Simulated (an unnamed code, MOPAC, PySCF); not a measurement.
Series SiXY, Y = silyl, computed as singlets and as triplets. Isolated molecules, 0 K electronic values unless said otherwise. One relaxed conformer stands for each flexible species; it need not be the lowest. Strings in code marks are SMILES.

Quantity: adiabatic spin-state energy, in kJ/mol. The restricted reference of `N#C[Si][SiH3]`, `C#C[Si][SiH3]` and `[C-]#[N+][Si][SiH3]` is unstable towards unrestricted orbitals. Semi-empirical values (MOPAC) are differences of heats of formation. Level 1 depends on which orbitals are active in each state. For `C#C[Si][SiH3]` the two active spaces do not appear to match: beside two pairs with natural occupations near 1.94 and 0.06, the triplet has its two singly occupied orbitals, while the singlet has a weakly correlated pair (1.98 and 0.02), typical of a σ bond rather than of the silicon lone pair and empty p orbital. Such a mismatch can shift the gap strongly, so the level 1 values are not a reference for the other levels.

Level 1: frozen-core SC-NEVPT2@CASSCF(6e,6o)/cc-pVTZ // PBE0-D3(BJ)/def2-TZVP (unnamed code)
Level 2: PBE-D3(BJ)/def2-TZVP // PBE0-D3(BJ)/def2-TZVP (PySCF)
Level 3: r2SCAN/cc-pVTZ // PBE0-D3(BJ)/def2-TZVP (unnamed code)
Level 4: PM6 // PBE0-D3(BJ)/def2-TZVP (MOPAC)

```csv
species,level 1,level 2,level 3,level 4
`[C-]#[N+][Si][SiH3]`: multiplicity 3 minus multiplicity 1,42.2,71.9,51.9,-6.39
`C#C[Si][SiH3]`: multiplicity 3 minus multiplicity 1,28.90,58.2,37.49,-12.21
`N#C[Si][SiH3]`: multiplicity 3 minus multiplicity 1,25.43,56.4,35.40,-9.18
```
